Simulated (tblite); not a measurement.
C2H9OSi2 (doublet state).
Numbering: `[CH3:1][SiH2:2][C@H:3]([O:4])[SiH3:5]` (hydrogens: H6, H7, H8 on C1; H9, H10 on Si2; H11 on C3; H12, H13, H14 on Si5)

Computed with GFN2-xTB (tblite), gas phase: L-BFGS steps from a force-field or distance-geometry start until the largest atomic force falls under 0.01 eV/Å.

Step 0: E = -443.5331 eV
```
atom  x, y, z in Å  |  force x, y, z in eV/Å
C1     -2.3269    0.4921    0.0557   -1.276  -0.033  -0.285
Si2    -0.5160    0.6774    0.3724    0.756   0.982   0.917
C3      0.4241   -1.0117    0.0239   -0.310  -0.393   0.776
O4     -0.0245   -2.0161    0.7463    0.506   1.183  -1.050
Si5     2.2287   -0.4586    0.4170    1.319   0.291   0.333
H6     -2.5236    0.1648   -0.9732   -0.052   0.033   0.310
H7     -2.8492    1.4528    0.1977    0.220  -0.427  -0.058
H8     -2.7810   -0.2319    0.7374    0.032   0.095  -0.202
H9      0.0039    1.7348   -0.5301    0.042  -0.297   0.046
H10    -0.3130    1.1651    1.7809   -0.022  -0.329  -0.504
H11     0.3911   -1.0763   -1.0777   -0.273  -0.654  -0.193
H12     2.6323    0.6785   -0.4655   -0.311  -0.353   0.185
H13     3.2021   -1.5387    0.1057   -0.413   0.111   0.082
H14     2.4511   -0.0327    1.8216   -0.217  -0.209  -0.357
```

**Question.** Estimate the geometry and energy of step 1. (The exact step hangs on the optimiser's Hessian estimate; all steps are aligned on step 0, rigid shifts and turns removed.)

**Answer.** E = -443.6416 eV, largest force 0.868 eV/Å
```
atom  x, y, z in Å  |  force x, y, z in eV/Å
C1     -2.3451    0.4916    0.0516   -0.125  -0.025  -0.012
Si2    -0.5052    0.6915    0.3855    0.032   0.605   0.428
C3      0.4197   -1.0174    0.0350    0.209   0.540  -0.139
O4     -0.0173   -1.9992    0.7313    0.055   0.130  -0.228
Si5     2.2475   -0.4544    0.4218    0.827   0.212   0.154
H6     -2.5243    0.1653   -0.9688   -0.121  -0.050   0.024
H7     -2.8461    1.4467    0.1969   -0.043  -0.095  -0.025
H8     -2.7806   -0.2306    0.7345   -0.102  -0.049  -0.069
H9      0.0045    1.7305   -0.5295    0.087  -0.187  -0.007
H10    -0.3133    1.1605    1.7737    0.022  -0.190  -0.158
H11     0.3872   -1.0856   -1.0805   -0.204  -0.504   0.012
H12     2.6279    0.6734   -0.4628   -0.234  -0.228   0.101
H13     3.1962   -1.5371    0.1068   -0.257  -0.020   0.054
H14     2.4481   -0.0357    1.8165   -0.145  -0.140  -0.134
```

The energy changes by -0.1085 eV. The first-order estimate −F·Δx gives -0.1668 eV and the mean of the old and new forces, exact on a quadratic surface, -0.1079 eV. The step makes an angle of 0° with the force vector and moves no atom by more than 0.024 Å.

The cost below is that of the whole relaxation. Hardware: one thread, Intel Xeon at 2.50 GHz (x86_64), shared host with 64 logical CPUs at a one-minute load of 54. Cost: 1.3 s of wall time.
